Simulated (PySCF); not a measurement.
A computed series M(NC)3

Computed with PySCF 2.14.0, BP86, def2-SVP on the ligands, density fitting, scalar-relativistic core potentials, no spin-orbit coupling, vacuum. Each member is relaxed from one template within its symmetry. Distances are means of the shortest metal–ligand contacts, charges and spins Mulliken's; removal energies are rigid, with the ligand's formal charge and no counterpoise, so too large; for an anion taken off a cation in vacuum most of it is the attraction of opposite charges, and multiply charged cations can part far more cheaply with an electron moved from ligand to metal. lcecp potentials hold a fixed number of 4f electrons in the core, out of states, spins and gaps. Ligands: NC cyanide bound by N.

| metal | basis on the metal | point group | M–NC (Å) | charge on M (e) | removal of one NC (eV) | strongest infrared band, degenerate modes summed (cm⁻¹) | unstable modes (below −25 cm⁻¹) |
| --- | --- | --- | --- | --- | --- | --- | --- |
| La | lcecp-1-SVP with ECP46 | D3h | 2.342 | 1.32 | 8.40 | – | 1 (soft) |
| Er | lcecp-1-SVP with ECP57 | D3h | 2.180 | 1.19 | 9.06 | – | not given |
| Tm | lcecp-1-SVP with ECP58 | D3h | 2.169 | 1.19 | 9.11 | 2030 | 0 (lowest -16 cm⁻¹, within noise) |
| Lu | lcecp-1-SVP with ECP60 | D3h | 2.150 | 1.13 | 9.23 | 2033 | 0 |

Task: What does the calculation give for Gd, lcecp-1-SVP with ECP53?

Result: point group: D3h, M–NC (Å): 2.231, charge on M (e): 1.23, removal of one NC (eV): 8.83, unstable modes (below −25 cm⁻¹): 1 (soft).
```xyz
7

Gd    0.0000    0.0000    0.0000
N     2.2314    0.0000    0.0000
C     3.4321    0.0000    0.0000
N    -1.1157    1.9324    0.0000
C    -1.7160    2.9723    0.0000
N    -1.1157   -1.9324    0.0000
C    -1.7161   -2.9723    0.0000
```

From La to Lu the M–NC distance shrinks by 0.19 Å, the lanthanide contraction, and the energy to remove one NC rises by 0.83 eV.

Members with unstable modes aren't minima as they stand: saddle points kept by symmetry or, where the modes are soft, flat surfaces and noise. One start shape was tried for each, so a minimum needn't be the lowest isomer.

Timing: 19 timed runs behind this (inputs of 7 atoms) took 1.9 to 90 s of wall time each (median 25 s), on 2 threads of various Arm Neoverse and Intel Xeon processors. The hosts were shared, so the times are rough.
